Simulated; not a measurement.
Species: No LV. Configuration: [Kr] 4d10 4f2. All-electron calculation, scalar-relativistic Kohn-Sham, LDA (Slater exchange, VWN5 correlation), spin-polarised, spherical densities, finite nucleus; open shells are filled with parallel spins first (spin-orbit coupling, left out, can overturn this in heavy ions); Fermi nuclear charge, rms radius 5.9 fm (estimated from 0.836 A^(1/3) + 0.57 fm). Program: a radial shooting solver on a logarithmic mesh with Libxc functionals.

Normalised radial functions P(r) = r R(r), r in bohr:

r	4s up	4f down
0.0006267	0.3337	0.0000
0.0007065	0.3583	0.0000
0.0007966	0.3840	0.0000
0.000891	0.4090	0.0000
0.001005	0.4367	0.0000
0.001133	0.4652	0.0000
0.001277	0.4943	0.0000
0.00144	0.5237	0.0000
0.001624	0.5530	0.0000
0.001831	0.5816	0.0000
0.002064	0.6091	0.0000
0.002327	0.6346	0.0000
0.002603	0.6559	0.0000
0.002935	0.6750	0.0000
0.003309	0.6890	0.0000
0.003731	0.6966	0.0000
0.004207	0.6960	0.0000
0.004743	0.6856	0.0001
0.005348	0.6633	0.0001
0.006029	0.6272	0.0001
0.006798	0.5752	0.0002
0.007604	0.5107	0.0003
0.008573	0.4231	0.0005
0.009666	0.3153	0.0008
0.0109	0.1871	0.0012
0.01229	0.0395	0.0018
0.01385	-0.1246	0.0028
0.01562	-0.3006	0.0042
0.01761	-0.4814	0.0064
0.01986	-0.6568	0.0097
0.02221	-0.8044	0.0142
0.02504	-0.9310	0.0211
0.02824	-1.0081	0.0312
0.03184	-1.0183	0.0458
0.0359	-0.9461	0.0666
0.04047	-0.7805	0.0959
0.04563	-0.5191	0.1365
0.05145	-0.1717	0.1919
0.05801	0.2371	0.2659
0.06489	0.6374	0.3555
0.07316	1.0337	0.4771
0.08249	1.3318	0.6283
0.093	1.4661	0.8102
0.1049	1.3839	1.0206
0.1182	1.0613	1.2532
0.1333	0.5153	1.4956
0.1503	-0.1901	1.7299
0.1695	-0.9500	1.9327
0.1895	-1.5969	2.0708
0.2137	-2.1099	2.1406
0.241	-2.3562	2.1122
0.2717	-2.3143	1.9794
0.3063	-2.0288	1.7517
0.3454	-1.5936	1.4541
0.3894	-1.1192	1.1234
0.4391	-0.6985	0.8002
0.495	-0.3838	0.5199
0.5537	-0.1936	0.3165
0.6243	-0.0802	0.1660
0.7039	-0.0280	0.0762
0.7936	-0.0081	0.0301
0.8948	-0.0019	0.0101

4s up: eigenvalue -4491.7 eV, 3 radial nodes at r = 0.0127, 0.0542, 0.146 bohr, <r> = 0.257 bohr, 90 % of the charge inside 0.366 bohr. 4f down (empty): eigenvalue -3052.6 eV, 0 radial nodes, <r> = 0.255 bohr, 90 % of the charge inside 0.379 bohr.

Time and hardware: the calculation behind this took 0.19 s of wall time on one thread (processor not recorded).
